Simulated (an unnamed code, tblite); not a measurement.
Forces on GaH2(nPr) (C₃H₉Ga) at its PBE0-D4/def2-SVP geometry. Total charge 0; singlet.

The xTB rows come from tblite.

GFN1-xTB (tblite), largest force 0.83 eV/Å:

```xyz
13
positions Å, forces eV/Å
Ga    0.173    2.164    1.028    0.353    0.676    0.339
H     0.335    2.289    2.591    0.030    0.094   -0.154
H     0.691    3.344    0.118   -0.012   -0.048    0.176
C    -0.599    0.535    0.212   -0.448   -0.086   -0.077
C     0.476   -0.482   -0.189    0.589   -0.145   -0.011
C    -0.096   -1.742   -0.827   -0.373   -0.456   -0.250
H    -1.185    0.822   -0.678   -0.039   -0.276    0.026
H    -1.304    0.070    0.922   -0.020   -0.161   -0.226
H     1.074   -0.770    0.695   -0.160   -0.009   -0.113
H     1.191   -0.019   -0.892   -0.167   -0.084    0.039
H    -0.664   -1.499   -1.740    0.183    0.002    0.266
H     0.696   -2.456   -1.103   -0.152    0.298    0.128
H    -0.786   -2.255   -0.137    0.216    0.196   -0.142
```

GFN2-xTB (tblite), largest force 0.60 eV/Å:

```
Ga 0.214 0.307 0.163
H 0.083 0.189 0.012
H 0.068 0.127 0.146
C -0.452 -0.342 -0.203
C 0.552 -0.176 -0.033
C -0.352 -0.392 -0.222
H 0.022 -0.187 0.034
H 0.035 -0.084 -0.145
H -0.208 0.059 -0.102
H -0.220 -0.027 0.083
H 0.231 -0.040 0.339
H -0.248 0.343 0.142
H 0.275 0.223 -0.214
```

PBE-D4/def2-TZVP (unnamed code), largest force 0.27 eV/Å:

```
Ga 0.022 0.038 0.021
H 0.013 0.009 0.105
H 0.039 0.078 -0.063
C -0.260 -0.061 -0.043
C 0.260 0.065 0.048
C -0.109 -0.172 -0.089
H 0.022 -0.008 0.026
H 0.027 0.015 -0.021
H -0.015 0.007 -0.017
H -0.018 -0.007 0.014
H 0.016 -0.004 0.029
H -0.018 0.024 0.009
H 0.020 0.018 -0.020
```

Wall times with 13 atoms in the input: PBE-D4/def2-TZVP single point in the unnamed code, 1.9 s on 4 threads, on Arm Neoverse V2. The hosts were shared, and the unnamed code was a development build.
